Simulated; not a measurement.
Reaction (substitution at a C–Si bond): `C[SiH2][SiH2]O` + `[OH][SnH]([OH])[Br]` → `C[O][SnH]([OH])[Br]` + `O[SiH2][SiH3]`

Program: an electronic-structure code. Geometries: PBE0-D4/def2-TZVP. ΔE: electronic, gas phase. CCSD(T)/CBS is the MP2 limit (def2-TZVPP, def2-QZVPP) plus CCSD(T) − MP2 in def2-TZVPP, frozen cores. DFT in def2-TZVPP. Elements past krypton have def2 core potentials. For Br, Sn outer-core shells are correlated without core-valence functions, which leaves a few kJ/mol of doubt a bond. Scalar relativity is left out up to krypton. Each species was taken in one conformer, which may not be the lowest.

`C[SiH2][SiH2]O`:

```xyz
12

C     0.444   -1.485   -1.109
Si    0.050    0.343   -0.948
Si   -0.768    0.883    1.185
O     0.337    0.550    2.376
H    -0.457   -2.087   -0.971
H     1.171   -1.790   -0.353
H     0.859   -1.711   -2.093
H    -0.959    0.752   -1.968
H     1.282    1.150   -1.200
H    -1.174    2.319    1.218
H    -1.956    0.056    1.522
H     1.171    1.021    2.341
```

`[OH][SnH]([OH])[Br]`:

Cartesian coordinates in Å:
```
O 1.267 -0.645 0.890
Sn -0.108 0.504 0.124
O -1.762 -0.515 0.099
Br 0.640 0.953 -2.191
H 1.998 -0.795 0.284
H -0.390 1.916 1.007
H -1.646 -1.417 -0.211
```

`C[O][SnH]([OH])[Br]`:

Z-matrix (Å, degrees):
```
C
O 1 1.410
H 1 1.093 2 107.7
H 1 1.097 2 112.1 3 118.7
H 1 1.096 2 112.4 3 -119.0
Sn 2 1.947 1 122.5 3 170.7
Br 6 2.474 2 106.1 1 -41.3
O 6 1.939 2 104.2 1 -158.2
H 6 1.694 2 115.7 1 82.6
H 8 0.961 6 112.7 2 43.5
```

`O[SiH2][SiH3]`:

Cartesian coordinates in Å:
```
O -1.962 0.187 -0.637
Si -0.378 -0.186 -0.935
Si 1.005 0.242 0.913
H -2.394 -0.261 0.091
H -0.222 -1.619 -1.321
H 0.016 0.658 -2.090
H 2.404 -0.162 0.606
H 0.540 -0.543 2.092
H 0.990 1.684 1.280
```

```json
{"level": "ωB97X-V", "ΔE (eV)": "0.96"}
{"level": "PBE0", "ΔE (eV)": "1.02"}
```

What does CCSD(T)/CBS give? (Best estimate.)

The program gave: +1.01 eV. The listed levels differ from it by -0.05, 0.01 eV.

Largest T1 diagnostic among the species: 0.012.

In def2-TZVPP, CCSD(T) changes the Hartree–Fock value by +0.10 eV (the triples alone add +0.00 eV) and MP2 changes it by +0.17 eV.

CCSD(T)/CBS has its own doubt, a few kJ/mol and more with outer-core shells, so smaller differences from it don't rank the levels.

Wall times of runs on species here (7 to 12 atoms): PBE0-D4/def2-TZVPP single point (4 runs), 2.6 to 7 s each on 2 to 4 threads; wB97X-V/def2-TZVPP single point (4 runs), 6.5 to 15 s each on 2 to 4 threads; MP2/def2-QZVPP single point (4 runs), 6.5 to 22 s each on 2 to 4 threads, plus one NVIDIA H100 GPU for 2 of the runs; PBE0-D4/def2-TZVP vibrational analysis (3 runs), 80 s to 2.2 min each on 2 to 4 threads, plus one NVIDIA H100 GPU for one of the runs. They ran on AMD EPYC 7R13 or Arm Neoverse V1 (where recorded). Some hosts and some GPUs were shared, and the program was a development build.
